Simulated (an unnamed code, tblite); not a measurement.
Species of one formula, Be2H2Cl2 (singlet), each relaxed with PBE-D4/def2-TZVP in the unnamed code.

The xTB rows come from tblite. B3LYP takes the VWN-RPA correlation. HSE06 is defined as in plane-wave codes, on full-range PBE exchange. Correlated methods freeze 10 core orbitals.

Other spin states weren't relaxed.

A:

Cartesian coordinates in Å:
```
Be -1.0809 -0.2391 -0.6587
Be 1.0809 0.2391 0.6588
Cl -0.6482 -0.5843 1.2756
Cl 0.6481 0.5845 -1.2755
H -2.2066 -0.4882 -1.3449
H 2.2067 0.4879 1.3448
```

B:

```xyz
6

Be    0.206   -0.903    0.353
Be   -0.206    0.903   -0.353
Cl    0.585   -2.565    1.002
Cl   -0.586    2.565   -1.003
H    -0.506    0.255    0.947
H     0.507   -0.254   -0.947
```

Task: Estimate their order by electronic energy at CCSD(T)/def2-TZVPP, counted from the lowest.

Result: B (0.00) < A (0.24), in eV.

Task: Do the other levels pick the same lowest one?

Result: Not GFN1-xTB, GFN2-xTB. Energies above each level's lowest (eV):

| level | A | B |
| --- | --- | --- |
| GFN1-xTB | 0.00 | 1.15 |
| GFN2-xTB | 0.00 | 2.07 |
| HF/def2-TZVP | 0.27 | 0.00 |
| HF/def2-TZVPP | 0.28 | 0.00 |
| PBE-D4/def2-SVP | 0.39 | 0.00 |
| PBE-D4/def2-TZVP | 0.31 | 0.00 |
| r2SCAN-D4/def2-TZVP | 0.30 | 0.00 |
| B3LYP-D4/def2-TZVP | 0.30 | 0.00 |
| PBE0-D4/def2-SVP | 0.34 | 0.00 |
| PBE0-D4/def2-TZVP | 0.28 | 0.00 |
| HSE06-D4/def2-TZVP | 0.28 | 0.00 |
| ωB97X-V/def2-TZVP | 0.20 | 0.00 |
| MP2/def2-TZVP | 0.18 | 0.00 |
| MP2/def2-TZVPP | 0.22 | 0.00 |
| CCSD/def2-TZVPP | 0.25 | 0.00 |
| CCSD(T)/def2-TZVPP | 0.24 | 0.00 |
Point groups (tolerance 0.1 Å): A D2h, B not assigned.

Run times (inputs of 6 atoms; wall time, on AMD EPYC 7R43): CCSD(T)/def2-TZVPP single point in the unnamed code (2 runs), 24 to 25 s each on 2 threads. Each time covers all that its run computed. The hosts were shared with other jobs. The unnamed code was a development build.
